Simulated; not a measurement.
C11H12Ru⁻, that is RuCp(cyclohexadienyl) with one electron more. Charge -1, multiplicity 2. Geometry PBE-D4/def2-SVP, that of the neutral singlet; atoms count from 1.

Cartesian coordinates in Å:
```
Ru 0.090 0.167 -0.206
C 0.990 1.463 -1.740
C 1.873 0.354 -1.471
C 2.278 0.436 -0.087
C 1.642 1.579 0.495
C 0.841 2.217 -0.521
H 0.542 1.710 -2.711
H 2.213 -0.395 -2.197
H 2.956 -0.255 0.429
H 1.744 1.910 1.536
H 0.253 3.134 -0.393
C -0.905 -1.514 1.782
C -0.240 -1.883 0.467
C -0.939 -1.647 -0.760
C -1.873 -0.553 -0.812
C -1.993 0.288 0.349
C -1.236 -0.055 1.516
H -0.166 -1.583 2.604
H -1.779 -2.154 2.067
H 0.574 -2.625 0.457
H -0.693 -2.193 -1.685
H -2.393 -0.300 -1.748
H -2.559 1.231 0.279
H -1.222 0.668 2.347
```

In the def2 sets Ru takes a core potential; there is no spin–orbit coupling. Single mean-field runs in def2-TZVP are fitted with def2-universal-jkfit. The highest occupied level of the charge -1 doublet lies above zero (up to 2.85 eV). By energy differences it is unbound by 1.51 eV (vertical, to the charge 0 singlet, at PBE0-D4/def2-TZVP) and held by the finite basis.

**Question.** Estimate the Mulliken populations from the PBE0/def2-TZVP orbitals of the program.

**Answer.** 
```
atom  charge (e)  spin (α − β)  d electrons
 Ru1        0.53          0.65         6.60
  C2       -0.25          0.13            –
  C3       -0.22         -0.03            –
  C4       -0.21          0.01            –
  C5       -0.21          0.06            –
  C6       -0.21         -0.04            –
  H7        0.08         -0.01            –
  H8        0.07          0.00            –
  H9        0.07          0.01            –
 H10        0.07          0.01            –
 H11        0.07          0.01            –
 C12       -0.02          0.01            –
 C13       -0.15          0.00            –
 C14       -0.28         -0.05            –
 C15       -0.14          0.19            –
 C16       -0.29         -0.04            –
 C17       -0.18          0.05            –
 H18        0.04          0.00            –
 H19        0.00          0.00            –
 H20        0.05          0.00            –
 H21        0.05          0.02            –
 H22        0.03          0.01            –
 H23        0.05          0.01            –
 H24        0.05         -0.01            –
```
Mulliken values and Mayer orders depend strongly on the basis.

**Question.** Where does the spin sit?

**Answer.** Summed by element: Ru 0.65, C 0.29, H 0.06, of 1 unpaired in all. Largest on single atoms: Ru1 0.65, C15 0.19, C2 0.13.

**Question.** And the Mayer bond orders between bonded heavy atoms (over 0.3)?

**Answer.** Ru1–C2 0.40 (2.20 Å); Ru1–C3 0.40 (2.19 Å); Ru1–C4 0.31 (2.21 Å); Ru1–C6 0.39 (2.21 Å); Ru1–C13 0.57 (2.18 Å); Ru1–C14 0.48 (2.16 Å); Ru1–C16 0.50 (2.16 Å); Ru1–C17 0.55 (2.18 Å); C2–C3 1.26 (1.44 Å); C2–C6 1.25 (1.44 Å); C3–C4 1.21 (1.45 Å); C4–C5 1.37 (1.43 Å); C5–C6 1.24 (1.44 Å); C12–C13 1.04 (1.52 Å); C12–C17 1.04 (1.52 Å); C13–C14 1.26 (1.43 Å); C14–C15 1.28 (1.44 Å); C15–C16 1.23 (1.44 Å); C16–C17 1.29 (1.43 Å).
